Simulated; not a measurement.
Species: Md17+. Configuration: [Hg] 5f4. All-electron calculation, scalar-relativistic Kohn-Sham, SCAN, spin-polarised, spherical densities, finite nucleus; open shells are filled with parallel spins first (spin-orbit coupling, left out, can overturn this in heavy ions); meta-GGA in the generalised Kohn-Sham scheme; Fermi nuclear charge, rms radius 5.89 fm (estimated from 0.836 A^(1/3) + 0.57 fm). Program: a radial shooting solver on a logarithmic mesh with Libxc functionals.

Radial electron density D(r) = 4 pi r^2 rho(r):

r (bohr)   D(r) (e/bohr)   spin D(r)
0.0004969          15.55  -0.0000328
0.0006575          22.17  -0.0000465
0.0008699          31.17  -0.0000651
0.00116            43.51  -0.0000907
0.001535           58.94   -0.000123
0.002031           77.78   -0.000165
0.002688           99.19   -0.000219
0.003585           121.6   -0.000299
0.004743           140.0   -0.000427
0.006275           150.2   -0.000668
0.008303           148.9    -0.00116
0.01107            138.2    -0.00215
0.01465            130.5    -0.00379
0.01939            141.4    -0.00601
0.02565            174.2    -0.00784
0.03421            203.1    -0.00722
0.04527            193.0   -0.000355
0.0599             164.5      0.0297
0.07925            175.2       0.156
0.1057             200.2       0.573
0.1399             160.9        1.35
0.1851             128.4        2.02
0.2448             149.6        1.53
0.324              115.5       0.143
0.4321             59.71       0.789
0.5717             50.95        4.46
0.7564             36.68        6.44
1.001              15.03        3.94
1.335              3.335       0.970
1.766             0.3048      0.0844
2.337           0.006890     0.00185

D(r) has 4 maxima, at r = 0.00702, 0.0368, 0.104, 0.253 bohr, and minima at 0.0148, 0.0649, 0.181 bohr, inside which lie 1.81, 10.68, 30.12 electrons.

The run behind this took 0.31 s on one thread (processor not recorded).
